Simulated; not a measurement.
Reactions of CH6OSiZn, SMILES `O[SiH2][CH2][ZnH]`.

Computed with an electronic-structure code on PBE0-D4/def2-TZVP structures; ΔE is electronic, products minus reactants. CCSD(T)/CBS is the MP2 limit (def2-TZVPP, def2-QZVPP) plus CCSD(T) − MP2 in def2-TZVPP, frozen cores. This one scheme is used for every species. Functionals use def2-TZVPP. def2 core potentials past Kr. For Te outer-core shells are correlated without core-valence functions, which leaves a few kJ/mol of doubt a bond. Scalar relativity is left out up to krypton. Each species was taken in one conformer, which may not be the lowest.

```csv
reaction,CCSD(T)/CBS(def2) (kcal/mol)
`O[SiH2][CH2][ZnH]` + `FC([SiH3])[TeH]` → `F[CH]([SiH3])[ZnH]` + `O[SiH2]C[TeH]`,6.2
`O[SiH2][CH2][ZnH]` + H₂S → `O[SiH2]S` + `[CH3][ZnH]`,?
`O[SiH2][CH2][ZnH]` + `CCOC(F)F` → `FC(F)[O][ZnH]` + `CCC[SiH2]O`,-22.7
`O[SiH2][CH2][ZnH]` + `CCl` → `Cl[CH2][ZnH]` + `C[SiH2]O`,6.8
`O[SiH2][CH2][ZnH]` + `CCC[TeH]` → `CC[CH2][ZnH]` + `O[SiH2]C[TeH]`,7.0
`O[SiH2][CH2][ZnH]` + silanol → `[SiH3][O][ZnH]` + `C[SiH2]O`,-16.7
`O[SiH2][CH2][ZnH]` + `OCF` → `FC[O][ZnH]` + `C[SiH2]O`,-13.9
`O[SiH2][CH2][ZnH]` + `[SiH3][SiH2]S` → `O[SiH2][SiH]([SiH3])S` + `[CH3][ZnH]`,6.0
`O[SiH2][CH2][ZnH]` + `BNC` → `B[N](C)[ZnH]` + `C[SiH2]O`,?
`O[SiH2][CH2][ZnH]` + `CS[Si](F)(Cl)Cl` → `O[SiH2]S[Si](F)(Cl)Cl` + `C[CH2][ZnH]`,?
```

Fill in the missing values. (Estimate.)

Computed: `O[SiH2][CH2][ZnH]` + H₂S → `O[SiH2]S` + `[CH3][ZnH]`: -10.0 kcal/mol; `O[SiH2][CH2][ZnH]` + `BNC` → `B[N](C)[ZnH]` + `C[SiH2]O`: -2.7 kcal/mol; `O[SiH2][CH2][ZnH]` + `CS[Si](F)(Cl)Cl` → `O[SiH2]S[Si](F)(Cl)Cl` + `C[CH2][ZnH]`: -9.1 kcal/mol.

Largest T1 diagnostic: 0.016, for `[SiH3][O][ZnH]`.

Wall times of runs on species here (3 to 15 atoms): PBE0-D4/def2-TZVPP single point (26 runs), 0.25 to 10 s each on 2 to 4 threads, plus one NVIDIA H100 GPU for one of the runs; PBE0-D4/def2-TZVP vibrational analysis (17 runs), 2.9 s to 3.2 min each on 2 to 4 threads. They ran on various AMD EPYC and Arm Neoverse processors (where recorded). Some hosts and some GPUs were shared, and the program was a development build.
